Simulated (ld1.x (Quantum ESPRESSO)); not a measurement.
**Ta: ultrasoft pseudisation with PBE, fully relativistic reference atom.**

Input for ld1.x (Quantum ESPRESSO) 7.5:

```
&input
   title='Ta', zed=73., rel=2, dft='PBE', iswitch=3,
   config='[Xe] 4f14 5d3 6s1 6p1', rel_dist='average',
   nld=7, rlderiv=3.95, eminld=-4.0, emaxld=5.0, deld=0.02
 /
 &inputp
   pseudotype=3, tm=.true., lloc=-2, rcloc=0.60,
   nlcc=.true., new_core_ps=.true., rcore=0.45,
   which_augfun='PSQ', rmatch_augfun=0.45,
   file_pseudopw='Ta.UPF', file_wfcaegen='ae.wfc', file_wfcncgen='nc.wfc', file_beta='beta', file_chi='chi', file_wfcusgen='us.wfc'
 /
8
6S  1  0   1.00   0.00  1.80  2.30  0.0
6S  1  0   0.00   0.65  1.80  2.30  0.0
6P  2  1   1.00   0.00  2.80  3.65  0.0
6P  2  1   0.00   0.85  2.80  3.65  0.0
5D  3  2   3.00   0.00  1.55  1.80  0.0
5D  3  2   0.00   1.55  1.55  1.80  0.0
4F  4  3  14.00   0.00  0.50  0.65  0.0
4F  4  3   0.00   0.30  0.50  0.65  0.0
 &test
   configts(1)='4f14 5d3 6s1 6p1'
 /
```

Command:

```bash
ld1.x < Ta.in > Ta.out
```

Output (shortened: banner, matrices, multipoles, cross overlaps and the repeated all-electron block are left out):

```
[... start of the log left out ...]
      Integrated core pseudo-charge :  30.12

     Fully relativistic calculation: |psi|^2

     Wfc 6S LC norm =  0.99995364 SC norm =  0.00004547 missing  0.00000089

     Wfc 6P LC norm =  0.99997588 SC norm =  0.00002402 missing  0.00000010

     Wfc 6P LC norm =  0.99998037 SC norm =  0.00001753 missing  0.00000211

     Wfc 5D LC norm =  0.99988811 SC norm =  0.00011188 missing  0.00000002

     Wfc 5D LC norm =  0.99989715 SC norm =  0.00010223 missing  0.00000062

     Wfc 4F LC norm =  0.99908747 SC norm =  0.00091253 missing  0.00000000

     Wfc 4F LC norm =  0.99910883 SC norm =  0.00089117 missing  0.00000000
      Wfc-us  6S rcutus= 2.304  Estimated cut-off energy=    22.61 Ry
      Wfc-us  6S rcutus= 2.304  Estimated cut-off energy=     9.05 Ry
      Wfc-us  6P rcutus= 3.613  Estimated cut-off energy=     5.76 Ry
      Wfc-us  6P rcutus= 3.613  Estimated cut-off energy=     5.65 Ry
      Wfc-us  6P rcutus= 3.613  Estimated cut-off energy=     8.83 Ry
      Wfc-us  6P rcutus= 3.613  Estimated cut-off energy=     7.94 Ry
      Wfc-us  5D rcutus= 1.794  Estimated cut-off energy=    34.98 Ry
      Wfc-us  5D rcutus= 1.794  Estimated cut-off energy=    34.85 Ry
      Wfc-us  5D rcutus= 1.794  Estimated cut-off energy=    41.82 Ry
      Wfc-us  5D rcutus= 1.794  Estimated cut-off energy=    40.92 Ry
      Wfc-us  4F rcutus= 0.644  Estimated cut-off energy=   376.02 Ry
      l=   3 integral=    0.000004914 r(ikk)     0.729453656

 %%%%%%%%%%%%%%%%%%%%%%%%%%%%%%%%%%%%%%%%%%%%%%%%%%%%%%%%%%%%%%%%%%%%%%%%%%%%%%
     Error in routine compute_chi (1):
     chi too large beyond r_c
 %%%%%%%%%%%%%%%%%%%%%%%%%%%%%%%%%%%%%%%%%%%%%%%%%%%%%%%%%%%%%%%%%%%%%%%%%%%%%%

     stopping ...
```

The run stopped because the function χ = (ε − T − V_loc)φ does not vanish beyond the cutoff radius.

The run took about 0.2 s on one core of a shared server CPU.
